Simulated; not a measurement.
Consider the cleavage of the Si–Si bond: `C[SiH2][SiH2][SiH3]` + NH₃ → `C[SiH2][SiH2]N` + SiH₄.

Isolated molecules relaxed with PBE0-D4/def2-TZVP; ΔE leaves out vibrations. CBS: MP2 limit from def2 TZ/QZ plus the TZ coupled-cluster correction, frozen cores. This one scheme is used for every species. Functionals use def2-TZVPP. Each species was taken in one conformer, which may not be the lowest.

`C[SiH2][SiH2][SiH3]`:

```xyz
14

C    -0.433   -2.382   -1.211
Si   -0.716   -0.571   -0.814
Si    0.801    0.248    0.770
Si    0.391    2.505    1.221
H     0.571   -2.538   -1.612
H    -1.156   -2.732   -1.952
H    -0.539   -2.996   -0.314
H    -2.094   -0.368   -0.284
H    -0.588    0.254   -2.049
H     0.689   -0.534    2.035
H     2.197    0.093    0.266
H     1.347    3.044    2.226
H     0.520    3.303   -0.029
H    -0.991    2.674    1.746
```

NH₃:

Cartesian coordinates in Å:
```
N 0.068 0.179 0.207
H 0.879 -0.314 -0.146
H -0.593 -0.522 0.518
H -0.354 0.657 -0.579
```

`C[SiH2][SiH2]N`:

```xyz
13

C     0.418   -1.735    1.465
Si    0.813   -0.639   -0.008
Si   -0.747    1.093   -0.231
N    -0.464    1.920   -1.718
H     0.450   -1.161    2.394
H     1.137   -2.553    1.546
H    -0.581   -2.167    1.368
H     2.186   -0.073    0.124
H     0.797   -1.453   -1.262
H    -2.119    0.507   -0.073
H    -0.606    2.089    0.869
H    -0.944    2.785   -1.911
H    -0.339    1.387   -2.563
```

SiH₄:

Cartesian coordinates in Å:
```
Si 0.000 0.000 0.000
H -0.825 -0.982 0.747
H -0.788 1.237 -0.227
H 0.398 -0.581 -1.307
H 1.216 0.325 0.787
```

(1) Is it downhill or uphill in electronic energy at CCSD(T)/CBS, and by how much? (Best estimate.)

(2) What do these levels give: PBE-D4, HF/def2-SVP, CCSD/def2-SVP, SCS-MP2/def2-TZVPP, MP2/def2-QZVPP, HF/CBS(def2)? (Best estimate.)

(3) What do rigid-rotor, harmonic-oscillator terms from PBE0-D4/def2-TZVP frequencies (298.15 K, 1 bar) make of the CCSD(T)/CBS value? (Best estimate.)

Largest T1 diagnostic among the species: 0.012.

Answers

(1) The calculation gave: Downhill: ΔE = -26.4 kJ/mol.

(2) The program gave: PBE-D4 -9.9, HF/def2-SVP -42.9, CCSD/def2-SVP -27.4, SCS-MP2/def2-TZVPP -37.6, MP2/def2-QZVPP -32.9, HF/CBS(def2) -49.5 kJ/mol.

(3) Computed: ΔZPE = -5.5 kJ/mol, ΔH = -33.8 kJ/mol, ΔS = -15 J/(mol·K), ΔG = -29.4 kJ/mol. Modes under 50 cm⁻¹ make the entropy rough.

From BLYP to BHLYP (50 % exact exchange), in def2-TZVPP and without D4, ΔE moves by −10.2 kJ/mol. Leaving LDA and LC-ωPBE aside and taking each functional with its dispersion term where it has one, the values, not all of them listed here, spread over 25.7 kJ/mol, from CAM-B3LYP-D4 to PBE-D4. LDA lies −4.4 kJ/mol from PBE without D4. The D4 term adds +3.5 kJ/mol with B3LYP and +2.2 kJ/mol with PBE0; it sums over pairs of atoms, weighted by their polarisabilities, and B3LYP, whose exchange is more repulsive, gets the larger term.

B3LYP here is the variant with VWN-RPA as its local correlation; programs differ in this.

Wall times of runs on species here (4 to 14 atoms): PBE0-D4/def2-TZVPP single point (4 runs), 0.45 to 2.8 s each on 2 to 4 threads; PBE-D4/def2-TZVPP single point (4 runs), 0.6 to 2.3 s each on 2 to 4 threads; LC-wPBE/def2-TZVPP single point (3 runs), 0.75 to 2.5 s each on 2 to 4 threads; PBE0-D4/def2-TZVP relaxation (4 runs), 2 to 27 s each on 2 to 4 threads; MP2/def2-QZVPP single point (2 runs), 12 to 20 s each on 4 threads; PBE0-D4/def2-TZVP vibrational analysis (4 runs), 7.5 s to 2.1 min each on 2 to 4 threads. They ran on various AMD EPYC and Arm Neoverse processors (where recorded). Some hosts were shared with other jobs. The program was a development build.
